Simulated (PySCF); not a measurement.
Electron correlation in Bh(65+) (bohrium, charge +65)

[Kr] 4d6, high-spin 5D determinant. All numbers are calculated (PySCF 2.14, the spin-free X2C one-electron Hamiltonian (Gaussian nucleus), in an even-tempered Gaussian basis (17 s from 11 bohr⁻², ratio 2.5; 14 p from 14 bohr⁻², ratio 2.5; 8 d from 14 bohr⁻², ratio 2.5; 4 f from 63 bohr⁻², ratio 2.7; 3 g from 95 bohr⁻², ratio 2.7)). Frozen: [Ar] 3d10; 14 electrons correlated; the 32 highest virtual orbitals of each spin left out.

```
  level  correlation energy (mhartree)
   CCSD                        -296.58
    (T)                          -0.33
CCSD(T)                        -296.91
```

Diagnostics: T1 = 0.00016, D1 = 0.0004, largest double amplitude 0.012.

Spin-orbit coupling is strong in this species (close to jj coupling), so the high-spin LS determinant is a model state, not a physical level.

Cost of the coupled-cluster step: 190 s of wall time on 1 thread of Neoverse-V1 (shared host), for 14 correlated electrons.

Iterations:

```
CC2 = 0
CCSD nocc = (np.int64(9), np.int64(5)), nmo = (108, 108)
frozen orbitals [[0, 1, 2, 3, 4, 5, 6, 7, 8, 9, 10, 11, 12, 13, 122, 123, 124, 125, 126, 127, 128, 129, 130, 131, 132, 133, 134, 135, 136, 137, 138, 139, 140, 141, 142, 143, 144, 145, 146, 147, 148, 149, 150, 151, 152, 153], [0, 1, 2, 3, 4, 5, 6, 7, 8, 9, 10, 11, 12, 13, 122, 123, 124, 125, 126, 127, 128, 129, 130, 131, 132, 133, 134, 135, 136, 137, 138, 139, 140, 141, 142, 143, 144, 145, 146, 147, 148, 149, 150, 151, 152, 153]]
max_cycle = 100
direct = 0
conv_tol = 1e-08
conv_tol_normt = 1e-06
diis_space = 8
diis_start_cycle = 0
Init t2, MP2 energy = -0.290727918248178
Init E_corr(UCCSD) = -0.29072791824823
cycle = 1  E_corr(UCCSD) = -0.29602523112814  dE = -0.00529731288  norm(t1,t2) = 0.00259843
cycle = 2  E_corr(UCCSD) = -0.296539424265815  dE = -0.000514193138  norm(t1,t2) = 0.000222097
cycle = 3  E_corr(UCCSD) = -0.296578297463392  dE = -3.88731976e-05  norm(t1,t2) = 2.19367e-05
cycle = 4  E_corr(UCCSD) = -0.296578199364538  dE = 9.80988545e-08  norm(t1,t2) = 5.55029e-07
cycle = 5  E_corr(UCCSD) = -0.29657817191193  dE = 2.74526077e-08  norm(t1,t2) = 1.99751e-08
cycle = 6  E_corr(UCCSD) = -0.296578172405945  dE = -4.94015273e-10  norm(t1,t2) = 1.47889e-09
UCCSD converged
E(UCCSD) = -38021.91005420698  E_corr = -0.2965781724059454
UCCSD(T) correction = -0.00033156426126274
```

At this charge the one-electron X2C treatment keeps the bare 1/r₁₂, with no two-electron picture change or Breit term. The effect here is smaller than on the frozen 1s shell; and a scalar Hamiltonian misses the large spin-orbit splitting of the p shells, which matters for ns² → np² pairs.

Spin-orbit coupling is strong in this species, so the high-spin LS determinant is a model state.
